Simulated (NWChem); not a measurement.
System: C3H2F2O; SMILES C1(F)OCC=1F

Parts of the log:

```
             Northwest Computational Chemistry Package (NWChem) 7.3.0
             --------------------------------------------------------

                             Geometry "geometry" -> ""
                             -------------------------

 Output coordinates in angstroms (scale by  1.889725989 to convert to a.u.)

  No.       Tag          Charge          X              Y              Z
 ---- ---------------- ---------- -------------- -------------- --------------
    1 F                    9.0000     0.90262800     1.78466800     0.00000000
    2 C                    6.0000     0.12502800     0.72448700     0.00000000
    3 C                    6.0000     0.24029700    -0.60560200     0.00000000
    4 F                    9.0000     1.14093100    -1.53663700     0.00000000
    5 O                    8.0000    -1.08398600    -0.92823500     0.00000000
    6 C                    6.0000    -1.36050200     0.50642000     0.00000000
    7 H                    1.0000    -1.91414700     0.78484100     0.90869500
    8 H                    1.0000    -1.91414700     0.78484100    -0.90869500

 Effective nuclear repulsion energy (a.u.)     233.2822491025

  pbe96 is a nonlocal functional; adding pw91lda local functional.

                                 NWChem DFT Module
                                 -----------------

 Summary of "ao basis" -> "ao basis" (spherical)
 ------------------------------------------------------------------------------
       Tag                 Description            Shells   Functions and Types
 ---------------- ------------------------------  ------  ---------------------
 F                          def2-svp                 6       14   3s2p1d
 C                          def2-svp                 6       14   3s2p1d
 O                          def2-svp                 6       14   3s2p1d
 H                          def2-svp                 3        5   2s1p

 in cosmo_initialize ...

 solvent parameters
 solvname_short: unkn
 solvname_long:  unknown
 dielec:        7.6000

          ---------------
          -cosmo- solvent
          ---------------
 Cosmo: York-Karplus, doi: 10.1021/jp992097l
 dielectric constant -eps-     =   7.60
 screen = (eps-1)/(eps    )    =   0.86842
 surface charge correction     = lagrangian

   van der Waals surface
 --------------------------

 ---------- ATOMIC COORDINATES (A.U.) ------------ VDWR(ANG.) --
     1    1.70571959    3.37253350    0.00000000     1.720
     2    0.23626866    1.36908191    0.00000000     2.000
     3    0.45409549   -1.14442184    0.00000000     2.000
     4    2.15604696   -2.90382287    0.00000000     1.720
     5   -2.04843652   -1.75410980    0.00000000     1.720
     6   -2.57097599    0.95699504    0.00000000     2.000
     7   -3.61721333    1.48313443    1.71718456     1.300
     8   -3.61721333    1.48313443   -1.71718456     1.300
 number of segments per atom =         32
 number of   points per atom =         32
 atom (   nspa,  nppa )
 ----------------------
    1 (     22,     0 )       0
    2 (     14,     0 )       0
    3 (     12,     0 )       0
    4 (     20,     0 )       0
    5 (     16,     0 )       0
    6 (     16,     0 )       0
    7 (     15,     0 )       0
    8 (     15,     0 )       0
 number of -cosmo- surface points =      130
 molecular surface =    118.470 angstrom**2
 molecular volume  =     89.290 angstrom**3
 G(cav/disp)       =      1.452 kcal/mol
 -lineq- algorithm             =   0
 -bem- low  level              =   2
 -bem- from -octahedral-
 gaussian surface charge width =   4.50000
 degree of switching           =   1.00000
 switching function tolerance  =   0.00010
 atomic radii =
 --------------
    1  9.000  1.720
    2  6.000  2.000
    3  6.000  2.000
    4  9.000  1.720
    5  8.000  1.720
    6  6.000  2.000
    7  1.000  1.300
    8  1.000  1.300
 ...... end of -cosmo- initialization ......

            General Information
            -------------------
          SCF calculation type: DFT
          Wavefunction type:  closed shell.
          No. of atoms     :     8
          No. of electrons :    46
           Alpha electrons :    23
            Beta electrons :    23
          Charge           :     0
          Spin multiplicity:     1
          Use of symmetry is: off; symmetry adaption is: off
          Maximum number of iterations: 150
          AO basis - number of functions:    94
                     number of shells:    42
          Convergence on energy requested:  1.00D-06
          Convergence on density requested:  1.00D-05
          Convergence on gradient requested:  5.00D-04

              XC Information
              --------------
          PerdewBurkeErnzerhof Exchange Functional  1.000
            Perdew 1991 LDA Correlation Functional  1.000 local
           PerdewBurkeErnz. Correlation Functional  1.000 non-local

             Grid Information
             ----------------
          Grid used for XC integration:  medium
          Radial quadrature: Mura-Knowles
          Angular quadrature: Lebedev.
          Tag              B.-S. Rad. Rad. Pts. Rad. Cut. Ang. Pts.
          ---              ---------- --------- --------- ---------
          F                   0.50       49          10.0       434
          C                   0.70       49           8.0       434
          O                   0.60       49           8.0       434
          H                   0.35       45           8.0       434
          Grid pruning is: on
          Number of quadrature shells:   384
          Spatial weights used:  Erf1

      Superposition of Atomic Density Guess
      -------------------------------------

 Sum of atomic energies:        -387.14916621

      Non-variational initial energy
      ------------------------------

 Total energy =    -390.065386
 1-e energy   =    -997.408903
 2-e energy   =     374.061268
 HOMO         =      -0.199260
 LUMO         =       0.122352

   convergence    iter        energy       DeltaE   RMS-Dens  Diis-err
 ---------------- ----- ----------------- --------- --------- ---------
     COSMO gas phase
 d= 0,ls=0.0,diis     1   -389.5009882466 -6.23D+02  2.12D-02  1.23D+00
 d= 0,ls=0.0,diis     2   -389.2765690586  2.24D-01  1.25D-02  3.82D+00
 d= 0,ls=0.0,diis     3   -389.6290971957 -3.53D-01  3.00D-03  1.08D-01
 d= 0,ls=0.0,diis     4   -389.6329683115 -3.87D-03  2.31D-03  4.41D-02
 d= 0,ls=0.0,diis     5   -389.6363997886 -3.43D-03  1.01D-03  1.46D-02
  Resetting Diis
 d= 0,ls=0.0,diis     6   -389.6381311336 -1.73D-03  1.50D-04  2.73D-04
 d= 0,ls=0.0,diis     7   -389.6381556577 -2.45D-05  1.18D-04  2.99D-05
 d= 0,ls=0.0,diis     8   -389.6381487516  6.91D-06  8.02D-05  1.08D-04
 d= 0,ls=0.0,diis     9   -389.6381582232 -9.47D-06  1.07D-05  1.23D-06
 d= 0,ls=0.0,diis    10   -389.6381583626 -1.39D-07  3.22D-06  1.37D-07

   convergence    iter        energy       DeltaE   RMS-Dens  Diis-err
 ---------------- ----- ----------------- --------- --------- ---------
     COSMO solvation phase
 d= 0,ls=0.0,diis     1   -389.6413825398 -3.22D-03  1.28D-03  1.23D-03
 d= 0,ls=0.0,diis     2   -389.6415502841 -1.68D-04  4.36D-04  1.66D-03
 d= 0,ls=0.0,diis     3   -389.6416826463 -1.32D-04  1.94D-04  5.34D-04
 d= 0,ls=0.0,diis     4   -389.6417356897 -5.30D-05  6.91D-05  4.65D-05
 d= 0,ls=0.0,diis     5   -389.6417402548 -4.57D-06  1.98D-05  4.96D-06
 d= 0,ls=0.0,diis     6   -389.6417407332 -4.78D-07  5.08D-06  4.45D-07

         Total DFT energy =     -389.641740733172
      One electron energy =     -999.406986058289
           Coulomb energy =      422.571269100379
    Exchange-Corr. energy =      -46.100604241490
 Nuclear repulsion energy =      233.282249102483

             COSMO energy =        0.012331363745

 Numeric. integr. density =       46.000002041693

                                   COSMO solvation results
                                   -----------------------

                 gas phase energy =      -389.638158362614
                 sol phase energy =      -389.641740733172
 (electrostatic) solvation energy =         0.003582370558 (    2.25 kcal/mol)

                       DFT Final Molecular Orbital Analysis
                       ------------------------------------

 Vector   21  Occ=2.000000D+00  E=-3.162412D-01
              MO Center= -1.0D-01,  7.9D-01, -1.1D-09, r^2= 2.6D+00
   Bfn.  Coefficient  Atom+Function         Bfn.  Coefficient  Atom+Function
  ----- ------------  ---------------      ----- ------------  ---------------
     4      0.384949  1 F  px                74     -0.334168  6 C  px
    18      0.266757  2 C  px                 7     -0.260709  1 F  px
    73     -0.240441  6 C  s                 77     -0.218691  6 C  px
     5     -0.204779  1 F  py                30      0.196843  3 C  s
    31      0.196357  3 C  s                 47      0.160302  4 F  py

 Vector   22  Occ=2.000000D+00  E=-2.917049D-01
              MO Center= -8.8D-01, -4.1D-01,  4.2D-09, r^2= 2.3D+00
   Bfn.  Coefficient  Atom+Function         Bfn.  Coefficient  Atom+Function
  ----- ------------  ---------------      ----- ------------  ---------------
    62      0.449814  5 O  pz                65      0.314474  5 O  pz
    48      0.246812  4 F  pz                76     -0.247587  6 C  pz
    85     -0.227998  7 H  s                 90      0.227998  8 H  s
    34      0.226296  3 C  pz                51     -0.184177  4 F  pz
    37      0.136285  3 C  pz                86     -0.127298  7 H  s

 Vector   23  Occ=2.000000D+00  E=-1.859608D-01
              MO Center= -2.8D-02,  8.1D-02,  1.4D-10, r^2= 2.2D+00
   Bfn.  Coefficient  Atom+Function         Bfn.  Coefficient  Atom+Function
  ----- ------------  ---------------      ----- ------------  ---------------
    20      0.429004  2 C  pz                62     -0.348890  5 O  pz
    34      0.321474  3 C  pz                23      0.289743  2 C  pz
    65     -0.288258  5 O  pz                 6      0.265885  1 F  pz
     9     -0.214916  1 F  pz                48      0.173722  4 F  pz
    37      0.167619  3 C  pz                51     -0.137552  4 F  pz

 Vector   24  Occ=0.000000D+00  E= 1.062462D-02
              MO Center= -6.4D-02, -8.0D-03, -4.8D-10, r^2= 2.5D+00
   Bfn.  Coefficient  Atom+Function         Bfn.  Coefficient  Atom+Function
  ----- ------------  ---------------      ----- ------------  ---------------
    34      0.548026  3 C  pz                37      0.532921  3 C  pz
    20     -0.448992  2 C  pz                23     -0.447485  2 C  pz
    86      0.390220  7 H  s                 91     -0.390220  8 H  s
    79     -0.271001  6 C  pz                48      0.215620  4 F  pz
    62     -0.197306  5 O  pz                51     -0.189956  4 F  pz

 Vector   25  Occ=0.000000D+00  E= 4.294724D-02
              MO Center= -7.3D-01,  3.4D-01, -3.5D-09, r^2= 2.8D+00
   Bfn.  Coefficient  Atom+Function         Bfn.  Coefficient  Atom+Function
  ----- ------------  ---------------      ----- ------------  ---------------
    78      0.759247  6 C  py                59      0.643486  5 O  s
    31      0.491888  3 C  s                 22      0.477309  2 C  py
    17     -0.457021  2 C  s                 21      0.450160  2 C  px
    64      0.409289  5 O  py                75      0.354224  6 C  py
     3     -0.343196  1 F  s                 61      0.341186  5 O  py

 Vector   26  Occ=0.000000D+00  E= 6.461993D-02
              MO Center= -1.3D+00,  7.4D-01,  4.4D-09, r^2= 4.5D+00
   Bfn.  Coefficient  Atom+Function         Bfn.  Coefficient  Atom+Function
  ----- ------------  ---------------      ----- ------------  ---------------
    73      1.729256  6 C  s                 86     -1.197101  7 H  s
    91     -1.197101  8 H  s                 31     -0.754954  3 C  s
    22     -0.497590  2 C  py                78      0.468048  6 C  py
    17     -0.436277  2 C  s                 77     -0.391412  6 C  px
     3      0.378826  1 F  s                 59      0.308516  5 O  s

     Multipole analysis of the density
     ---------------------------------

     L   x y z        total         alpha         beta         nuclear
     -   - - -        -----         -----         ----         -------
     0   0 0 0     -0.000000    -23.000000    -23.000000     46.000000

     1   1 0 0     -0.502523     -0.176416     -0.176416     -0.149691
     1   0 1 0      0.455331      0.106807      0.106807      0.241717
     1   0 0 1     -0.000000     -0.000000     -0.000000      0.000000

     2   2 0 0    -22.625484    -95.808252    -95.808252    168.991021
     2   1 1 0     -2.643603     -0.073048     -0.073048     -2.497506
     2   1 0 1      0.000000      0.000000      0.000000      0.000000
     2   0 2 0    -25.628734   -128.749201   -128.749201    231.869667
     2   0 1 1      0.000000      0.000000      0.000000      0.000000
     2   0 0 2    -23.134994    -14.516220    -14.516220      5.897446
```

Level: PBE/def2-SVP, COSMO on the gas-phase geometry. All runs use the structure optimised with PBE0/def2-SVP. COSMO prints the solvation energy as gas minus solution, so a positive value is a stabilisation.

**Question.** Reconstruct the input file.

**Answer.** One answer among several that fit: the input that was run:
```
start job
memory heap 200 mb stack 900 mb global 1100 mb
geometry units angstroms noautosym nocenter noautoz
  F      0.902628     1.784668     0.000000
  C      0.125028     0.724487     0.000000
  C      0.240297    -0.605602     0.000000
  F      1.140931    -1.536637     0.000000
  O     -1.083986    -0.928235     0.000000
  C     -1.360502     0.506420     0.000000
  H     -1.914147     0.784841     0.908695
  H     -1.914147     0.784841    -0.908695
end
basis spherical
  F library def2-svp
  C library def2-svp
  O library def2-svp
  H library def2-svp
end
dft
  xc xpbe96 cpbe96
  iterations 150
end
cosmo
  dielec 7.6
end
task dft energy
```
